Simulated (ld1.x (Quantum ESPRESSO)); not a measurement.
# Np: excitation energies, all-electron against TM

Np (Z = 93), norm-conserving Troullier–Martins (Kleinman–Bylander form), made with ld1.x (Quantum ESPRESSO) 7.5 (PBEsol, scalar-relativistic). Core [Xe] 4f14 5d10 6s2, reference 5f4 6p6 6d2 7s1 7p0. Waves: 7s (bound): rc 2.75 bohr; 6p (bound): rc 2.45 bohr; 6d (bound): rc 3.85 bohr; 5f (bound): rc 1.58 bohr. Local part: all-electron potential smoothed inside 3.30 bohr (lloc = -2). Core correction: none.

Energies are relative to the spin-unpolarised reference configuration 5f4 6p6 6d2 7s1 7p0; without spin polarisation the order of configurations can differ from experiment.

```csv
valence configuration,charge,ΔE all-electron (eV),error AE − PS (meV)
5f4 6p6 6d1 7s2 7p0,0,-2.119,+0.9
5f4 6p6 6d1 7s1 7p0,+1,4.736,+6.8
5f4 6p6 6d1 7s0 7p0,+2,16.973,-14
5f4 6p6 6d1.5 7s1.5 7p0,0,-1.076,+0.8
5f4 6p6 6d0 7s2 7p1,0,-0.522,-111
5f5 6p6 6d1 7s0 7p0,+1,5.205,-239
5f4 6p5 6d1 7s2 7p0,+1,26.339,+53
```

ld1.x printed “convergence not achieved” for 5 of the counted tests; their residual had stalled under 1e-8, short of the target of 1e-14.

Cost: the run behind this took 3.8 s of wall time on one thread (processor not recorded).
